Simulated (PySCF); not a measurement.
**Magnetic susceptibility: `C#C[P@@](=O)(O)CC(F)(F)F`, C4H4F3O2P**

Geometry (Å), atoms numbered from 1 in this order:
```xyz
14

C     3.171   -0.813    0.525
C     2.106   -0.260    0.498
P     0.567    0.616    0.560
O     0.301    1.401    1.760
O     0.594    1.479   -0.784
C    -0.638   -0.744    0.195
C    -2.009   -0.169    0.414
F    -2.108    1.065   -0.111
F    -2.980   -0.897   -0.166
F    -2.329   -0.070    1.702
H     4.099   -1.307    0.526
H     0.248    2.358   -0.612
H    -0.485   -1.586    0.870
H    -0.538   -1.072   -0.839
```

Method: PySCF 2.14.0, GIAO PBE0/pcSseg-1 magnetisability, rotational g tensor and spin-rotation constants, non-relativistic, gas phase. Geometry: GFN2-xTB.

(1) How diamagnetic is it, and how anisotropic?

(2) Split it along the inertial axes a, b, c into diamagnetic and paramagnetic parts about the centre of mass, with the quadrupole moment.

(3) And the rotational g tensor?

Answers

(1) Isotropic -1358 × 10⁻³⁰ J/T², or -81.8 × 10⁻⁶ cm³/mol; principal values -1412, -1336, -1328 × 10⁻³⁰ J/T², anisotropy 80 × 10⁻³⁰ J/T² (root of half the summed squared differences of the principal values). The susceptibility is in cgs units.

(2) 
```csv
axis,χ (10⁻⁶ cm³/mol),diamagnetic (10⁻⁶ cm³/mol),paramagnetic (10⁻⁶ cm³/mol),summed x² of all electrons (Å²),quadrupole Θ (D Å)
a,-84.6,-618.9,534.3,309.0,+4.53
b,-80.8,-1582.4,1501.6,81.9,+7.68
c,-80.0,-1658.1,1578.1,64.0,-12.21
```
Anisotropies 2χaa − χbb − χcc = -8.5 and 2χbb − χaa − χcc = +3.1 × 10⁻⁶ cm³/mol. Θ is traceless in Buckingham's convention.

(3) 
| axis | rotational constant (GHz) | g | nuclear part | electronic part |
| --- | --- | --- | --- | --- |
| a | 2.2093 | -0.0258 | 0.5288 | -0.5546 |
| b | 0.7358 | -0.0106 | 0.5085 | -0.5191 |
| c | 0.7039 | -0.0065 | 0.5154 | -0.5219 |

Asymmetric top; isotopes 12C, 19F, 1H, 16O, 31P; no vibrational averaging.

The PySCF run behind this (14 atoms in its input) took 39 s (wall time) on one thread of Intel Xeon Platinum 8488C, with a peak memory of 0.87 GiB. The host was shared with other jobs, which can slow a run.
